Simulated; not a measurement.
(HBe-mu-NMe2)2 (C₄H₁₄Be₂N₂). Charge 0, multiplicity 1. Geometry PBE-D4/def2-SVP, basis def2-TZVP.

| atom | x (Å) | y (Å) | z (Å) |
| --- | --- | --- | --- |
| Be1 | -0.252 | 0.219 | 1.106 |
| Be2 | 0.380 | -0.194 | -1.073 |
| C3 | 0.867 | 2.314 | -0.187 |
| C4 | -1.423 | 1.754 | -0.745 |
| C5 | -0.923 | -2.208 | 0.151 |
| C6 | 1.398 | -1.875 | 0.761 |
| N7 | -0.129 | 1.239 | -0.272 |
| N8 | 0.167 | -1.231 | 0.282 |
| H9 | -0.546 | 0.476 | 2.412 |
| H10 | 0.831 | -0.425 | -2.339 |
| H11 | 1.043 | 2.786 | -1.181 |
| H12 | 1.841 | 1.917 | 0.170 |
| H13 | 0.548 | 3.109 | 0.524 |
| H14 | -1.830 | 2.528 | -0.055 |
| H15 | -2.173 | 0.937 | -0.807 |
| H16 | -1.336 | 2.205 | -1.760 |
| H17 | -1.159 | -2.688 | 1.128 |
| H18 | -0.665 | -3.011 | -0.576 |
| H19 | -1.851 | -1.716 | -0.211 |
| H20 | 1.745 | -2.664 | 0.056 |
| H21 | 1.251 | -2.341 | 1.762 |
| H22 | 2.217 | -1.130 | 0.857 |

```tsv
run	HOMO (eV)	LUMO (eV)
A	-5.56	-1.24
B	-8.22	0.56
C	-6.00	-1.21
D	-6.82	-0.37
E	-5.80	-0.87
F	-5.48	-1.11
```

Another isomer (singlet) lies 1.91 eV lower at PBE0-D4/def2-TZVP; other spin states weren't run for this one.

The runs used B97M-V, BLYP, CAM-B3LYP, PBE, PBE0, r2SCAN. Estimate which is which.

A PBE (0 % exact exchange); B CAM-B3LYP (range-separated); C B97M-V (0 % exact exchange); D PBE0 (25 % exact exchange); E r2SCAN (0 % exact exchange); F BLYP (0 % exact exchange). Exact exchange lowers occupied and raises empty levels; among semilocal functionals meta-GGAs tend to open the gap a little, and such runs are hard to tell apart. The gap grows from 4.32 eV (PBE) to 8.79 eV (CAM-B3LYP).

Run times: 6 timed runs behind this (inputs of 22 atoms) took 5.5 to 25 s of wall time each (median 8.3 s), on 4 threads of Arm Neoverse V1. For example: PBE-D4/def2-TZVP single point, 6.5 s; PBE0-D4/def2-TZVP single point, 7.5 s; B97M-V/def2-TZVP single point, 25 s. Launch command: `dft run in.yaml --threads 4 --pin off --events-out ev --progress --plain --max-ram 4787MiB`. Each time covers all that its run computed. The hosts were shared, and the program was a development build.
